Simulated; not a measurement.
Program: an electronic-structure code.

input.yaml

```yaml
crystal:
  periodic: [false, false, false]
  atoms:
    - { symbol: Ta, position_ang: [-0.053929, 0.016786, 0.122402] }
    - { symbol: F, position_ang: [1.77015, -0.440964, 0.339318] }
    - { symbol: Cl, position_ang: [-0.262965, -0.30633, 2.410005] }
    - { symbol: Cl, position_ang: [0.479554, 0.55282, -2.070226] }
    - { symbol: Cl, position_ang: [-1.746365, 1.577383, 0.134389] }
    - { symbol: F, position_ang: [-0.915038, -1.549959, -0.317104] }
    - { symbol: Cl, position_ang: [1.349188, 2.295804, 0.783708] }
    - { symbol: H, position_ang: [2.430905, 1.551159, 0.821206] }
magnetization:
  spin_polarized: true
  initial_magnetization: 1
basis:
  gaussian: { orbitals: def2-SVP }
hamiltonian:
  xc: lda
neb:
  order_check: false
  images: 5
  f_tol: 0.03
  max_iterations: 3
  final_atoms:
    - { symbol: Ta, position_ang: [-0.14006888, 0.43952414, 0.18710175] }
    - { symbol: F, position_ang: [1.98257456, -0.32859741, 0.39275762] }
    - { symbol: Cl, position_ang: [-0.29334117, -0.05479072, 2.44378081] }
    - { symbol: Cl, position_ang: [0.44590151, 0.79412835, -2.02443559] }
    - { symbol: Cl, position_ang: [-2.18942522, 1.36711984, 0.02425975] }
    - { symbol: F, position_ang: [-0.35456919, -1.36283414, -0.19141743] }
    - { symbol: Cl, position_ang: [1.29811945, 2.26599618, 0.77259492] }
    - { symbol: H, position_ang: [2.30230893, 0.57615275, 0.61905618] }
  initial_path:
    images:
      - { positions_ang: [[-0.053929, 0.016786, 0.122402], [1.77015, -0.440964, 0.339318], [-0.262965, -0.30633, 2.410005], [0.479554, 0.55282, -2.070226], [-1.746365, 1.577383, 0.134389], [-0.915038, -1.549959, -0.317104], [1.349188, 2.295804, 0.783708], [2.430905, 1.551159, 0.821206]] }
      - { positions_ang: [[-0.02779682, 0.01242219, 0.06951709], [1.94711596, -0.27794805, 0.25301724], [-0.20864536, -0.23465644, 2.41626295], [0.36934972, 0.40144614, -2.21391209], [-1.58239349, 1.75714261, 0.08312682], [-0.91113216, -1.5949524, -0.26079703], [1.15782474, 2.23931647, 1.04826004], [2.30717741, 1.39392848, 0.82822299]] }
      - { positions_ang: [[-0.00166464, 0.00805837, 0.01663219], [2.12408192, -0.1149321, 0.16671647], [-0.15432572, -0.16298288, 2.42252089], [0.25914544, 0.25007229, -2.35759818], [-1.41842198, 1.93690221, 0.03186464], [-0.90722633, -1.63994579, -0.20449006], [0.96646148, 2.18282894, 1.31281207], [2.18344983, 1.23669795, 0.83523998]] }
      - { positions_ang: [[0.02446754, 0.00369456, -0.03625272], [2.30104788, 0.04808385, 0.08041571], [-0.10000608, -0.09130932, 2.42877884], [0.14894115, 0.09869843, -2.50128428], [-1.25445047, 2.11666182, -0.01939755], [-0.90332049, -1.68493919, -0.14818308], [0.77509823, 2.12634142, 1.57736411], [2.05972224, 1.07946743, 0.84225697]] }
      - { positions_ang: [[-0.03037794, 0.14897108, 0.03819877], [2.19489011, -0.07747657, 0.18452968], [-0.16445111, -0.07913645, 2.4337795], [0.24792794, 0.33050841, -2.34233471], [-1.56610872, 1.86681449, -0.00484511], [-0.72040339, -1.57757084, -0.16259453], [0.94943863, 2.172893, 1.30910771], [2.14058447, 0.91169587, 0.76785671]] }
      - { positions_ang: [[-0.08522341, 0.29424761, 0.11265026], [2.08873234, -0.20303699, 0.28864365], [-0.22889614, -0.06696358, 2.43878015], [0.34691473, 0.56231838, -2.18338515], [-1.87776697, 1.61696717, 0.00970732], [-0.53748629, -1.47020249, -0.17700598], [1.12377904, 2.21944459, 1.04085131], [2.2214467, 0.74392431, 0.69345644]] }
      - { positions_ang: [[-0.14006888, 0.43952414, 0.18710175], [1.98257456, -0.32859741, 0.39275762], [-0.29334117, -0.05479072, 2.44378081], [0.44590151, 0.79412835, -2.02443559], [-2.18942522, 1.36711984, 0.02425975], [-0.35456919, -1.36283414, -0.19141743], [1.29811945, 2.26599618, 0.77259492], [2.30230893, 0.57615275, 0.61905618]] }
```

Command:

```bash
$ dft run input.yaml --threads 4 --pin off --max-ram 5120MiB --backend cpu --events-out ev --progress --plain --runs-dir out
```

Task: Does this input run?

Result: The program refused the input.

```
Error: a molecule whose nuclei and cores have a total charge of 100 cannot have a net charge of 0 together with 1 unpaired electrons
```

The LDA/def2-SVP path search behind this (8 atoms in its input) lasted 0.03 s of wall time on 4 threads of Arm Neoverse V2. The host was shared, so the time is rough. The program was a development build.
